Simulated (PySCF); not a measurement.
dilithium (Li₂), singlet, at a GFN2-xTB geometry (which makes the Li–Li bond much too short).

Input for PySCF:
```python
from pyscf import gto, scf, dft, tdscf

mol = gto.Mole()
mol.atom = '''
    Li   -0.00000000   -0.00000000   -1.14955939
    Li    0.00000000    0.00000000    1.14955939
'''
mol.basis = '6-31g*'
mol.verbose = 4
mol.build()

mf = dft.RKS(mol)
mf.xc = 'wb97x'
mf.kernel()
td = mf.TDA()
td.nstates = 5
td.kernel()
td.analyze()
```

Q: What is the computed number of basis functions (WB97X/6-31G*, TDA)?

A: 28

Q: What HOMO energy does WB97X/6-31G*, TDA give?

A: -5.43 eV

Q: Estimate the excitation energies found that WB97X/6-31G*, TDA returns for this input.

A: 2.42, 2.89, 2.89, 3.41, 3.93 eV

Q: Give the HOMO-LUMO gap at the level WB97X/6-31G*, TDA.

A: 5.64 eV
